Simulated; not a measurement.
Values are calculated unless marked as measured or tabulated.
No, 102 electrons, occupied as [Rn] 5f14 7s2. Code: a radial shooting solver on a logarithmic mesh with Libxc functionals. Model: non-relativistic Kohn-Sham, LDA (Slater exchange, Perdew-Wang correlation), spin-polarised, spherical densities, point nucleus; relativity is left out, which matters for an element this heavy.

Normalised radial functions P(r) = r R(r), r in bohr:

```
   r/bohr * 5f, o 7s (the largest magnitude, 1.06, reaches the edge; | marks zero, & curves that meet)
0.0006835                             &
 0.001114                             &
 0.001814                             &
 0.002979                             *o
 0.004853                             *o
 0.007905                             *o
  0.01298                             *o
  0.02115                             &
  0.03445                            o*
  0.05612                            o| *
  0.09216                             |o    *
   0.1501                             |o           *
   0.2446                          o  |            *
   0.4016                      *      | o
   0.6543  *                          | o
    1.066      *                o     |
    1.736                   *        o|
    2.851                           * |          o
    4.645                             *            o
    7.567                             *    o
    12.43                             *o
```

5f: eigenvalue -15.902 eV, 1 radial node at r = 0.350 bohr, <r> = 0.972 bohr, 90 % of the charge inside 1.54 bohr. 7s: eigenvalue -3.501 eV, 6 radial nodes at r = 0.0187, 0.0689, 0.167, 0.355, 0.739, 1.79 bohr, <r> = 4.49 bohr, 90 % of the charge inside 6.62 bohr.

Time and hardware: the calculation behind this took 0.24 s (wall time) on one thread (processor not recorded).
